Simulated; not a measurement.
Species: Th4+. Configuration: [Rn]. Method: Dirac Kohn-Sham, PBE, spin-unpolarised, spherical densities, point nucleus; computed with a radial shooting solver on a logarithmic mesh with Libxc functionals.

Unscreened Slater integrals over Kohn-Sham orbitals (hartree). Large and small components are both included.

F0(6p3/2,6p3/2): 0.48216
F2(6p3/2,6p3/2): 0.26608
F0(6p3/2,6p1/2): 0.50599
G2(6p3/2,6p1/2): 0.26594
F0(6p3/2,6s1/2): 0.52552
G1(6p3/2,6s1/2): 0.31869
F0(6p3/2,5d5/2): 0.58440
F2(6p3/2,5d5/2): 0.19836
G1(6p3/2,5d5/2): 0.059081
G3(6p3/2,5d5/2): 0.056972
F0(6p1/2,6p1/2): 0.53586
F0(6p1/2,6s1/2): 0.56093
G1(6p1/2,6s1/2): 0.38632
F0(6p1/2,5d5/2): 0.63896
G3(6p1/2,5d5/2): 0.084717
F0(6s1/2,6s1/2): 0.59131
F0(6s1/2,5d5/2): 0.69117
G2(6s1/2,5d5/2): 0.12949
F0(5d5/2,5d5/2): 0.95573
F2(5d5/2,5d5/2): 0.50708
F4(5d5/2,5d5/2): 0.34491

Cost: the run behind this took 0.17 s of wall time on one thread (processor not recorded).
